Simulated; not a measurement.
Consider the formal exchange of groups at a C–Si bond: `O[SiH](O)C[SiH2]F` + CH₄ → `CC[SiH2]F` + `O[SiH2]O`.

Program: an electronic-structure code. Geometries: PBE0-D4/def2-TZVP. ΔE: electronic, gas phase. CBS: MP2 limit from def2 TZ/QZ plus the TZ coupled-cluster correction, frozen cores. This one scheme is used for every species. Functionals use def2-TZVPP. B3LYP here is the variant with VWN-RPA as its local correlation; programs differ in this. Each species was taken in one conformer, which may not be the lowest.

```json
{"level": "PBE-D4", "ΔE (kJ/mol)": "85.0", "difference from CCSD(T)/CBS": "1.4"}
{"level": "PBE0-D4", "ΔE (kJ/mol)": "85.4", "difference from CCSD(T)/CBS": "1.8"}
{"level": "ωB97X-V", "ΔE (kJ/mol)": "82.6", "difference from CCSD(T)/CBS": "-1.0"}
{"level": "PBE", "ΔE (kJ/mol)": "79.0", "difference from CCSD(T)/CBS": "-4.6"}
{"level": "B3LYP", "ΔE (kJ/mol)": "75.7", "difference from CCSD(T)/CBS": "-7.9"}
{"level": "HF/def2-QZVPP", "ΔE (kJ/mol)": "69.3", "difference from CCSD(T)/CBS": "-14.3"}
{"level": "MP2/def2-QZVPP", "ΔE (kJ/mol)": "85.2", "difference from CCSD(T)/CBS": "1.6"}
{"level": "SCS-MP2/def2-QZVPP", "ΔE (kJ/mol)": "79.1", "difference from CCSD(T)/CBS": "-4.5"}
{"level": "MP2/CBS(def2)", "ΔE (kJ/mol)": "85.9", "difference from CCSD(T)/CBS": "2.3"}
{"level": "CCSD/CBS(def2)", "ΔE (kJ/mol)": "81.4", "difference from CCSD(T)/CBS": "-2.2"}
{"level": "CCSD(T)/CBS", "ΔE (kJ/mol)": "83.6", "difference from CCSD(T)/CBS": "0"}
```

Largest T1 diagnostic among the species: 0.011.

In def2-TZVPP, CCSD(T) changes the Hartree–Fock value by +12.6 kJ/mol (the triples alone add +2.3 kJ/mol) and MP2 changes it by +14.9 kJ/mol. The D4 term adds +9.6 kJ/mol with B3LYP and +5.4 kJ/mol with PBE0; it sums over pairs of atoms, weighted by their polarisabilities, and B3LYP, whose exchange is more repulsive, gets the larger term.

CCSD(T)/CBS has its own doubt, a few kJ/mol and more with outer-core shells, so smaller differences from it don't rank the levels.

Wall times of runs on species here (5 to 13 atoms): PBE-D4/def2-TZVPP single point (4 runs), 0.3 to 14 s each on 2 to 4 threads, plus one NVIDIA H100 GPU for one of the runs; PBE0-D4/def2-TZVP vibrational analysis (3 runs), 1.7 s to 1.7 min each on 2 to 4 threads, plus one NVIDIA H100 GPU for one of the runs. They ran on AMD EPYC 7R13 or Arm Neoverse V1 (where recorded). Some hosts and some GPUs were shared, so the times are rough. The program was a development build.
